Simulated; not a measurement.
Basis-set extrapolation for `C[C@@H]1CCC[C@H](C)C1` (PBE0-D4/def2-TZVP geometry, frozen core). Multiplicity 1, RHF reference.

|  | def2-TZVPP | def2-QZVPP |
| --- | --- | --- |
| HF | -312.390983 | -312.405332 |
| MP2 correlation | -1.394909 | -1.480432 |
| CCSD(T) correlation | -1.534705 | not run |

Energies in hartree. Use E(X) = E(∞) + A·exp(−7.88·√X) for Hartree–Fock and E(X) = E(∞) + B·X^(−2.97) for correlation, with X = 3 and 4, and add CCSD(T) minus MP2 of the smaller set to the MP2 limit.

Problem. What is the CCSD(T) energy at the basis-set limit?

Solution. HF limit: -312.405332 + (-0.014349) × 0.13774 = -312.40731. MP2 limit: -1.480432 + (-0.085523) × 0.74074 = -1.54378. Higher-order term: -1.534705 − (-1.394909) = -0.13980. Total: -314.09089 hartree, 103.7 kcal/mol below CCSD(T)/def2-TZVPP.

Wall-clock time of a run on this molecule: CCSD(T)/def2-TZVPP single point, 27 s. It ran on one NVIDIA H100 GPU, with 4 threads of AMD EPYC 7R13. Shared host and GPU; development build.
